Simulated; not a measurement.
`COC(C)=N` + `OBS` → `CC(=N)SBO` + CH₃OH  (substitution at a C–O bond)

Program: an electronic-structure code. Geometries: PBE0-D4/def2-TZVP. ΔE: electronic, gas phase. CCSD(T)/CBS is the MP2 limit (def2-TZVPP, def2-QZVPP) plus CCSD(T) − MP2 in def2-TZVPP, frozen cores. This one scheme is used for every species. Functionals use def2-TZVPP. One conformer a species, not always the lowest.

| level | ΔE (kJ/mol) |
| --- | --- |
| PBE-D4 | 33.2 |
| r2SCAN-D4 | 40.4 |
| PBE0-D4 | 38.6 |
| B2PLYP | 41.4 |
| CCSD/def2-TZVPP | 43.9 |
| CCSD(T)/def2-TZVPP | 40.3 |
| SCS-MP2/def2-QZVPP | 35.5 |
| MP2/CBS(def2) | 30.8 |

(1) What does CCSD(T)/CBS give? (Estimate.)

Largest T1 diagnostic among the species: 0.014.

## Answers

(1) The calculation gave: +35.4 kJ/mol. The listed levels differ from it by -2.2, 5.0, 3.2, 6.0, 8.5, 4.9, 0.1, -4.6 kJ/mol.

In def2-TZVPP, CCSD(T) changes the Hartree–Fock value by −18.8 kJ/mol (the triples alone add −3.6 kJ/mol) and MP2 changes it by −23.3 kJ/mol. From PBE to PBE0 (25 % exact exchange), in def2-TZVPP and without D4, ΔE moves by +5.2 kJ/mol. The D4 term adds −4.6 kJ/mol with B3LYP and −2.5 kJ/mol with PBE0; it sums over pairs of atoms, weighted by their polarisabilities, and B3LYP, whose exchange is more repulsive, gets the larger term.

B3LYP here is the variant with VWN-RPA as its local correlation; programs differ in this.

CCSD(T)/CBS has its own doubt, a few kJ/mol and more with outer-core shells, so smaller differences from it don't rank the levels.

Wall times of runs on species here (6 to 12 atoms): PBE0-D4/def2-TZVPP single point (4 runs), 0.85 to 3.8 s each on 2 to 4 threads; r2SCAN-D4/def2-TZVPP single point (4 runs), 1.4 to 6 s each on 2 to 4 threads; PBE0-D4/def2-TZVP vibrational analysis (2 runs), 20 to 29 s each on 2 threads; CCSD(T)/def2-QZVPP single point, 87 s on 2 threads. They ran on Arm Neoverse V1 or Intel Xeon Platinum 8259CL (where recorded). Some hosts were shared, and the program was a development build.
